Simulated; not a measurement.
Compare A (`CC([SiH3])[SiH2]F`) with its isomer B (`C[SiH2][SiH](C)F`).

Gas-phase electronic energies from the program, PBE0-D4/def2-TZVP geometries. CCSD(T)/CBS is the MP2 limit (def2-TZVPP, def2-QZVPP) plus CCSD(T) − MP2 in def2-TZVPP, frozen cores. DFT in def2-TZVPP. B3LYP here is the variant with VWN-RPA as its local correlation; programs differ in this. One conformer a species, not always the lowest.

(1) Which is lower in electronic energy at CCSD(T)/CBS, and by how much? (Estimate.)

(2) Give E(B) − E(A) in kcal/mol with HF/def2-TZVPP, CCSD(T)/def2-TZVPP, r2SCAN-D4, CCSD/def2-TZVPP, B2PLYP, B3LYP-D4, MP2/def2-TZVPP. (Estimate.)

Largest T1 diagnostic: 0.011.

## Answers

(1) Computed: B, by 10.2 kcal/mol.

(2) The calculation gave: HF/def2-TZVPP -9.8, CCSD(T)/def2-TZVPP -9.7, r2SCAN-D4 -12.6, CCSD/def2-TZVPP -9.8, B2PLYP -11.1, B3LYP-D4 -11.6, MP2/def2-TZVPP -8.4. None reverses the order clearly.

The D4 term adds +1.3 kcal/mol with B3LYP and +0.6 kcal/mol with PBE0; it sums over pairs of atoms, weighted by their polarisabilities, and B3LYP, whose exchange is more repulsive, gets the larger term. From PBE to PBE0 (25 % exact exchange), in def2-TZVPP and without D4, E(B) − E(A) moves by +1.1 kcal/mol.

Wall-clock times of runs on species here (14 atoms): PBE0-D4/def2-TZVPP single point (2 runs), 1.9 to 4.7 s each; CCSD(T)/def2-TZVPP single point (2 runs), 4.3 to 17 min each. They ran on 4 threads of AMD EPYC 9R45 or Arm Neoverse V1. The hosts were shared, and the program was a development build.
